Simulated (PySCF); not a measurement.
Compound: C₃H₁₂GeSi.
Atom-mapped SMILES: `[CH3:1][CH2:2][Ge@H:3]([CH3:4])[SiH3:5]` (hydrogens: H6, H7, H8 on C1; H9, H10 on C2; H11 on Ge3; H12, H13, H14 on C4; H15, H16, H17 on Si5)

Theory: core-valence-separated Tamm–Dancoff BHandHLYP/aug-pcX-1 (pcseg-1 on H, def2-SVPD on Si, def2-SVPD on Ge) in PySCF, non-relativistic, gas phase, PBE0-D3(BJ)/def2-SVP geometry. BHandHLYP without relativity tends to put these K edges a few eV too low, so spacings mean more than positions.

Problem. List the carbon K-edge absorption lines.

Solution. 
```csv
E (eV),f,core hole on,main final orbital
285.10,0.0002,C4,LUMO (54 %)
285.33,0.0100,C2,LUMO+1 (49 %)
285.37,0.0055,C1,LUMO (59 %)
285.77,0.0400,C4,spread
285.78,0.0386,C2,spread
285.98,0.0271,C2,spread
286.01,0.0293,C4,spread
286.06,0.0307,C4,spread
286.10,0.0290,C1,spread
286.20,0.0300,C1,LUMO+7 (34 %)
286.40,0.0013,C2,LUMO+2 (40 %)
286.50,0.0062,C1,LUMO+2 (43 %)
286.63,0.0061,C4,LUMO+1 (33 %)
286.79,0.0048,C2,LUMO+2 (31 %)
286.82,0.0029,C4,spread
```

The first line with a tenth or more of the strongest one's intensity is at 285.33 eV (f = 0.010), with the hole on C2 (sp3 carbon bound to germanium). The strongest listed is at 285.77 eV (f = 0.040; C4).

Roots within 0.03 eV whose holes lie on the same, on equivalent or on shared atoms are summed into one line, and the highest roots are left out, as the search may have cut off their partners. Final orbitals are the ground state's empty Kohn–Sham orbitals.

Problem. What is the summed oscillator strength of the listed C K lines, and their intensity-weighted mean energy?

Solution. Σf = 0.262 over 15 lines from 285.10 to 286.82 eV; the weighted mean is 285.98 eV. The strongest line holds 15 % of the sum.

The list ends where the root search ended, not at a threshold. The BHandHLYP/aug-pcX-1 (pcseg-1 on H, def2-SVPD on Si, def2-SVPD on Ge) calculation is non-relativistic and has no spin–orbit coupling, an omission that weighs most on germanium.

Shape of the structure used: `[CH3:1][CH2:2][Ge@H:3]([CH3:4])[SiH3:5]`: C1–C2–Ge3–C4 63°.

One conformer stands for the species.

The PySCF run behind this (17 atoms in its input) needed 28 s of wall time on one thread (processor not recorded).
